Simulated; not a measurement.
A basis-limit estimate, worked out

An elementary step of CHAlCl2O2, singlet (CHAlCl₂O₂ ([O][C][O][AlH]([Cl])[Cl]) → CHAlCl₂O₂ ([Cl][Al]12([Cl])[O][CH]1[O]2); Al–H broken or loosened, Al–O, Al–C, Al–O, H–C formed or tightened). “Start” and “end” are the PBE0-D4/def2-TZVP structures reached by relaxing down either side of its saddle point, with the molecules still in contact.

Program: an electronic-structure code. Basis: def2-TZVPP and def2-QZVPP. Cores are frozen in the correlated methods.

Energies in eV:

| quantity | end | start |
| --- | --- | --- |
| Hartree–Fock, triple zeta (X = 3) | -36720.67596 | -36719.17737 |
| Hartree–Fock, quadruple zeta (X = 4) | -36721.80148 | -36720.28835 |
| MP2 correlation, X = 3 | -28.67533 | -28.58275 |
| MP2 correlation, X = 4 | -31.21820 | -31.10022 |
| CCSD(T) correlation, X = 3 | -30.85899 | -30.72627 |

**Question.** Work out the step energy at the basis limit: extrapolate Hartree–Fock as E(X) = E∞ + A exp(−7.88 √X) and the MP2 correlation as E(X) = E∞ + B X^−2.97 (the exponents that Neese and Valeev fitted for def2-TZVPP and QZVPP), then add CCSD(T) − MP2 in triple zeta.

**Answer.** Each step is linear, so take the differences first (end − start): Hartree–Fock -1.49859 (X = 3) and -1.51313 (X = 4); MP2 correlation -0.09258 and -0.11798; CCSD(T) correlation -0.13272.
Two points give E∞ = E(4) + w [E(4) − E(3)], with w = 1/(exp(7.88 (2 − √3)) − 1) = 0.1377 for Hartree–Fock and w = 1/((4/3)^2.97 − 1) = 0.7407 for the correlation.
Hartree–Fock: -1.51313 + 0.1377 × (-0.01454) = -1.5151 eV.
MP2 correlation: -0.11798 + 0.7407 × (-0.02540) = -0.1368 eV.
CCSD(T) − MP2: -0.13272 − (-0.09258) = -0.0401 eV.
Sum: -1.5151 + (-0.1368) + (-0.0401) = -1.6920 eV, or -39.02 kcal/mol. Plain CCSD(T) in triple zeta gives -1.6313 eV, so the larger basis shifts the result by -0.0607 eV.

T1 diagnostic: at most 0.016.

Labels in which every atom is bracketed show which atoms are joined, not bond orders.

For scale, one of the runs: CCSD(T)/def2-TZVPP, 233 basis functions, launched by `dft run in.yaml --threads 4 --pin off --events-out ev --progress --plain --max-ram 9574MiB`. Hardware: 4 CPU threads of an Arm Neoverse V2, shared host. Wall time 110 s; peak host memory 4 GiB.
